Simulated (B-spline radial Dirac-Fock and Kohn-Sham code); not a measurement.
**Elastic and transport cross sections of flerovium for electrons**

Model: relativistic (Dirac) partial waves in the static field of the Dirac-Fock atom with Furness-McCarthy exchange, without polarisation or absorption potentials. Program: a radial atomic solver. σ_tr1 and σ_tr2 weight the cross section with 1 − P₁ and 1 − P₂ of cos θ; "backward" is the share scattered beyond 90°.

```csv
energy (eV),σ (a₀²),σ_tr1 (a₀²),σ_tr2 (a₀²),σ/σ_tr1,backward (%)
2240,8.88,1.49,1.53,5.94,6.8
2310,8.76,1.45,1.49,6.05,6.6
2490,8.46,1.34,1.39,6.31,6.4
2840,7.96,1.17,1.23,6.82,6.0
3000,7.76,1.10,1.17,7.06,5.8
3620,7.11,0.890,0.987,7.99,5.2
3860,6.90,0.826,0.930,8.35,5.0
5000,6.10,0.606,0.730,10.1,4.0
5110,6.04,0.590,0.715,10.2,3.9
6090,5.54,0.474,0.603,11.7,3.3
6190,5.50,0.464,0.593,11.8,3.2
10000,4.32,0.248,0.359,17.4,1.8
11500,4.02,0.206,0.307,19.5,1.5
13400,3.71,0.167,0.257,22.2,1.3
15800,3.39,0.133,0.211,25.5,1.1
15900,?,?,?,?,?
19800,3.01,0.0971,0.160,31.0,0.83
20000,2.99,0.0957,0.158,31.2,0.83
```

Question: Fill in the row for 15.9 keV.

Answer: σ = 3.38 a₀², σ_tr1 = 0.132 a₀², σ_tr2 = 0.210 a₀², σ/σ_tr1 = 25.7, backward 1.0 %. The ratio σ/σ_tr1 is roughly the number of elastic collisions that randomise the direction.

Values without a named source are computed, but for edge energies of neutral atoms, which are taken from tables.
